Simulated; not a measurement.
C₆H₁₇NO₃Sn (`C[O][Sn]([NH]C(C)C)([O]C)[O]C`), 28 atoms. The species carries charge 0 and has multiplicity 1. Correlated methods include outer-core shells of Sn, which these sets cover unevenly. Sn: def2 effective core potential. All runs use 11 threads of an AMD EPYC 7R13 on a shared host and a whole NVIDIA H100 80 GB. Correlated methods freeze the cores.

(1) Give the basis size and wall time and peak host memory of each of these runs. RKS PBE0-D4/def2-QZVPP energy; RHF-CCSD(T)/def2-SVP energy; RKS SPW92 (LDA)/def2-TZVPP energy; direct RPA on PBE orbitals/def2-TZVPP energy; RKS PBE-QIDH (frozen core)/def2-TZVPP energy; RKS PBE0-D4/def2-TZVP relaxation (12 steps); RKS PBE0-D4/def2-TZVPP energy; RKS ωB97M-V/def2-QZVPP energy; RKS PBE0-D4/def2-SVP energy; RHF-CCSD(T)/def2-TZVPP energy; RKS BLYP-D4/def2-TZVPP energy; RKS ωB97M-V/def2-SVP energy. (Estimate.)

Results:

(1) Computed: Other jobs shared the machine, so times are rough.

```csv
level,job,functions,wall time,peak host memory (GiB)
RKS PBE0-D4/def2-SVP,energy,251,1.8 s,0.92
RKS SPW92 (LDA)/def2-TZVPP,energy,598,2.1 s,1.2
RKS PBE0-D4/def2-TZVPP,energy,598,2.2 s,1.2
RKS BLYP-D4/def2-TZVPP,energy,598,2.2 s,1.2
RKS ωB97M-V/def2-SVP,energy,251,2.5 s,1.1
RKS PBE-QIDH (frozen core)/def2-TZVPP,energy,598,3.5 s,3.6
RKS PBE0-D4/def2-QZVPP,energy,1162,4 s,1.8
direct RPA on PBE orbitals/def2-TZVPP,energy,598,4.4 s,3.6
RHF-CCSD(T)/def2-SVP,energy,251,5.5 s,0.88
RKS ωB97M-V/def2-QZVPP,energy,1162,7 s,2
RKS PBE0-D4/def2-TZVP,relaxation (12 steps),462,19 s,1.2
RHF-CCSD(T)/def2-TZVPP,energy,598,97 s,3.4
```
